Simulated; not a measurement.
Consider the ligand exchange at a B–O bond: `BO[SiH](O)[SiH3]` + `CCN` → `BNCC` + `O[SiH](O)[SiH3]`.

Program: an electronic-structure code. Geometries: PBE0-D4/def2-TZVP. ΔE: electronic, gas phase. CBS: MP2 limit from def2 TZ/QZ plus the TZ coupled-cluster correction, frozen cores. This one scheme is used for every species. DFT in def2-TZVPP. B3LYP here is the variant with VWN-RPA as its local correlation; programs differ in this. One conformer a species, not always the lowest.

`BO[SiH](O)[SiH3]`:

Cartesian coordinates in Å:
```
B -1.901 -0.338 -1.005
O -0.648 -0.795 -1.184
Si 0.781 -0.448 -0.408
O 1.278 -1.763 0.436
Si 0.547 1.290 1.146
H -2.776 -0.787 -1.690
H -2.123 0.506 -0.173
H 1.735 -0.144 -1.507
H 1.565 -2.537 -0.052
H 1.886 1.591 1.722
H 0.037 2.514 0.472
H -0.380 0.910 2.243
```

`CCN`:

Z-matrix (Å, degrees):
```
C
C 1 1.521
H 1 1.094 2 110.9
H 1 1.094 2 111.5 3 120.1
H 1 1.094 2 110.9 3 -119.7
N 2 1.454 1 115.8 3 59.8
H 2 1.095 1 109.6 3 -178.0
H 2 1.095 1 109.6 3 -62.3
H 6 1.013 2 110.3 1 -58.7
H 6 1.013 2 110.3 1 58.7
```

`BNCC`:

Cartesian coordinates in Å:
```
B 0.864 -1.421 1.127
N 0.326 -0.876 -0.025
C -0.727 0.114 -0.114
C -0.259 1.409 -0.752
H 1.747 -2.224 1.029
H 0.432 -1.074 2.189
H 0.692 -1.158 -0.922
H -1.085 0.299 0.901
H -1.572 -0.293 -0.682
H 0.110 1.238 -1.767
H -1.079 2.128 -0.814
H 0.550 1.856 -0.170
```

`O[SiH](O)[SiH3]`:

Z-matrix (Å, degrees):
```
Si
O 1 1.647
Si 1 2.344 2 104.5
O 1 1.648 2 112.8 3 -122.1
H 1 1.486 2 110.8 3 123.0
H 2 0.959 1 117.7 3 -172.2
H 3 1.487 1 111.3 2 55.4
H 3 1.490 1 109.9 2 -65.1
H 3 1.489 1 110.0 2 175.9
H 4 0.959 1 117.5 2 65.5
```

(1) Is it downhill or uphill in electronic energy at CCSD(T)/CBS, and by how much? (An estimate is asked.)

(2) What do these levels give: B3LYP-D4, ωB97X-V, r2SCAN, MP2/def2-QZVPP, SCS-MP2/def2-QZVPP, HF/CBS(def2)? (Estimate.)

Largest T1 diagnostic among the species: 0.014.

## Answers

(1) The program gave: Downhill: ΔE = -0.21 eV.

(2) Computed: B3LYP-D4 -0.21, ωB97X-V -0.20, r2SCAN -0.24, MP2/def2-QZVPP -0.23, SCS-MP2/def2-QZVPP -0.19, HF/CBS(def2) -0.06 eV.

In def2-TZVPP, CCSD(T) changes the Hartree–Fock value by −0.14 eV (the triples alone add −0.02 eV) and MP2 changes it by −0.16 eV. From PBE to PBE0 (25 % exact exchange), in def2-TZVPP and without D4, ΔE moves by +0.04 eV.

Wall times of runs on species here (10 to 12 atoms): PBE0-D4/def2-TZVPP single point (4 runs), 1.2 to 3.6 s each on 2 to 4 threads; wB97X-V/def2-TZVPP single point (4 runs), 3.1 to 10 s each on 2 to 4 threads; CCSD(T)/def2-QZVPP single point, 33 s on one NVIDIA H100 GPU, with 2 threads; CCSD(T)/def2-TZVPP single point (4 runs), 4.2 s to 2.5 min each on 2 to 4 threads, plus one NVIDIA H100 GPU for one of the runs. They ran on AMD EPYC 7R13 or Arm Neoverse V2 (where recorded). Some hosts and some GPUs were shared with other jobs. The program was a development build.
